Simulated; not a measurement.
Reaction (ligand exchange at the Al–N bond): `CC(C)[NH][AlH2]` + `[SiH3]N[SiH3]` → `[AlH2][N]([SiH3])[SiH3]` + `CC(C)N`

Gas-phase electronic energies from the program, PBE0-D4/def2-TZVP geometries. CCSD(T)/CBS is the MP2 limit (def2-TZVPP, def2-QZVPP) plus CCSD(T) − MP2 in def2-TZVPP, frozen cores. This one scheme is used for every species. DFT in def2-TZVPP. HSE06 is defined as in plane-wave codes. One conformer a species, not always the lowest.

```
           level  ΔE (kcal/mol)
          B97M-V           -1.2
           HSE06           -1.7
CCSD(T)/def2-SVP           -1.5
  MP2/def2-QZVPP           -2.4
```

Q: What does CCSD(T)/CBS give? (Best estimate.)

A: the program gave: -2.4 kcal/mol. The listed levels differ from it by 1.2, 0.7, 0.9, 0.0 kcal/mol.

Largest T1 diagnostic among the species: 0.012.

At CCSD(T), def2-SVP lies +0.9 kcal/mol from the extrapolated value and def2-TZVPP +0.1 kcal/mol. The D4 term adds −1.0 kcal/mol with B3LYP and −0.5 kcal/mol with PBE0; it sums over pairs of atoms, weighted by their polarisabilities, and B3LYP, whose exchange is more repulsive, gets the larger term.

B3LYP here is the variant with VWN-RPA as its local correlation; programs differ in this.

CCSD(T)/CBS has its own doubt, a few kJ/mol and more with outer-core shells, so smaller differences from it don't rank the levels.

Wall times of runs on species here (10 to 15 atoms): PBE0-D4/def2-TZVPP single point (4 runs), 1.9 to 4.3 s each; PBE0-D4/def2-TZVP vibrational analysis (4 runs), 86 s to 4.3 min each. They ran on 2 to 4 threads of various Arm Neoverse and Intel Xeon processors (where recorded). Some hosts were shared, so the times are rough. The program was a development build.
